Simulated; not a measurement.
Ln(SMe)3: PBE0-D4/def2-SVP single points on relaxed structures, gas phase. Core potentials for Ce, Er, Gd, Ho, Nd, Tb, no spin–orbit coupling. HOMO and LUMO are taken over both spins. With an open 4f shell the SCF may have ended above the lowest state. The structures are stationary points that may keep the symmetry of their start.

```
            species  atoms    state            geometry  HOMO (eV)  LUMO (eV)  gap (eV)  point group (within 0.1 Å)
Ce(SMe)3 (C3H9CeS3)     16  doublet     PBE-D4/def2-SVP      -6.32      -1.84      4.48                           –
Tb(SMe)3 (C3H9S3Tb)     16   septet  r2SCAN-D4/def2-SVP      -6.52      -2.18      4.34                           –
Ho(SMe)3 (C3H9HoS3)     16  quintet     PBE-D4/def2-SVP      -6.56      -2.15      4.42                           –
Er(SMe)3 (C3H9ErS3)     16  quartet     PBE-D4/def2-SVP      -6.55      -2.45      4.10                           –
```

(1) Estimate the rows for Nd(SMe)3 (C3H9NdS3) (quartet, PBE-D4/def2-SVP geometry); Gd(SMe)3 (C3H9GdS3) (octet, PBE-D4/def2-SVP geometry).

(1) 
```csv
species,atoms,state,geometry,HOMO (eV),LUMO (eV),gap (eV),point group (within 0.1 Å)
Nd(SMe)3 (C3H9NdS3),16,quartet,PBE-D4/def2-SVP,-6.39,-2.58,3.81,–
Gd(SMe)3 (C3H9GdS3),16,octet,PBE-D4/def2-SVP,-6.42,-2.18,4.24,–
```

The gap (eV) runs from 3.81 (Nd(SMe)3) to 4.48 (Ce(SMe)3).

Cost: 17 of the runs behind this (inputs of 16 atoms) took 14 s to 18 min of wall time each (median 2.9 min), on 4 threads of various AMD EPYC, Arm Neoverse and Intel Xeon processors. Among them: PBE0-D4/def2-SVP single point (6 runs), 14 s to 2.9 min each; r2SCAN-D4/def2-SVP relaxation, 18 min. This isn't a like-for-like benchmark. The hosts were shared with other jobs. The program was a development build.
